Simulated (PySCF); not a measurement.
Geometries of 2 isomers of [C3H8B]- (charge -1), from PBE0-D3(BJ)/def2-SVP geometry optimisation, gas phase in PySCF 2.14.0. One conformer each, no zero-point energy, no frequencies.

Question: Which isomer lies lower at this level?
A.
```xyz
12
angstrom
B      1.503    0.180    0.133
C      0.043   -0.219   -0.470
C     -1.061   -0.738    0.415
C     -1.177    0.627   -0.209
H      2.231   -0.835    0.241
H      1.347    0.691    1.269
H      2.078    1.010   -0.609
H      0.034   -0.678   -1.472
H     -1.742   -1.521    0.055
H     -0.851   -0.796    1.490
H     -1.936    0.766   -0.991
H     -1.046    1.502    0.439
```
B.
```xyz
12
angstrom
B      2.155   -0.080    0.016
C      0.580   -0.401    0.054
C     -0.456    0.434    0.256
C     -1.910    0.061    0.278
H      2.743   -0.757    0.893
H      2.629   -0.434   -1.090
H      2.381    1.134    0.201
H      0.274   -1.457   -0.106
H     -0.235    1.501    0.423
H     -2.500    0.592   -0.496
H     -2.041   -1.021    0.104
H     -2.400    0.300    1.243
```

Answer: B. That is `[BH3-]/C=C/C`, 5.8 kcal/mol below the other.

| SMILES | atoms numbered as above | E (Eh) | relative (kcal/mol) | relative (kJ/mol) | dipole about centre of mass (D) |
| --- | --- | --- | --- | --- | --- |
| [BH3-]/C=C/C | [BH3-:1]/[CH:2]=[CH:3]/[CH3:4] | -143.68743 | 0.0 | 0.0 | 7.74 |
| [BH3-]C1CC1 | [BH3-:1][CH:2]1[CH2:3][CH2:4]1 | -143.67815 | 5.8 | 24.4 | 6.39 |

As drawn, the higher has a three-membered ring, which the lower lacks.

Of two timed runs behind this (PBE0-D3(BJ)/def2-SVP geometry optimisation; inputs of 12 atoms), the shorter took 9.8 s of wall time and the longer 12 s, on one thread (processor not recorded).
